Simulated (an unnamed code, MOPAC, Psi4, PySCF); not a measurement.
Species: fluoride with 2 HF, H₂F₃ (charge -1, singlet). SMILES: F.F.[F-]
Geometry from a B3LYP-D3(BJ)/def2-TZVP (unnamed code) optimisation:
```xyz
5

F      0.0970    -0.2137    -0.6592
F      1.9022    -0.5128     0.8275
H      1.1183    -0.3785     0.1986
F     -2.0018     0.7322    -0.1507
H     -1.0951     0.3274    -0.3560
```
Charge -1, spin multiplicity 1.

Quantity: vertical ionisation energy to the doublet, in eV. Terms: UHF or UKS for open shells; 6-31G* and kin with 6d, 5d where marked; non-relativistic; each state is the SCF solution reached for its charge and spin; dispersion terms only where a functional's name holds one; spin-orbit terms left out. First-principles rows: single points at B3LYP-D3(BJ) geometries (unnamed code). Semi-empirical rows: differences of heats of formation at the shared geometry for vertical values. Anions need diffuse functions, which STO-3G, LANL2DZ, def2-SVP, cc-pVDZ and Pople sets without + lack.

| level | program | vertical ionisation energy to the doublet (eV) |
|---|---|---|
| AM1 | MOPAC | 4.58 |
| PM3 | MOPAC | 5.98 |
| PM6 | MOPAC | 6.23 |
| MNDO | MOPAC | 5.81 |
| HF/6-31G* | unnamed code | 5.43 |
| PBE/6-31G* | unnamed code | 4.79 |
| B3LYP/STO-3G | unnamed code | -1.21 |
| M06-2X/6-31G* (5d) | PySCF | 6.57 |
| wB97X-D/6-31G* | Psi4 | 6.30 |
| PBE/def2-TZVPD | unnamed code | 6.33 |

No value to compare with is used here. The 9 habitual levels span -1.21 (B3LYP/STO-3G) to 6.57 eV (M06-2X/6-31G* (5d)); PBE/def2-TZVPD gives 6.33.

The levels are drawn from those run, B3LYP/6-31G* more often than the rest, none by its result; left out are runs that failed, that the program found above a lower state of the same kind, or whose <S^2> lies over 0.5 above the pure value.
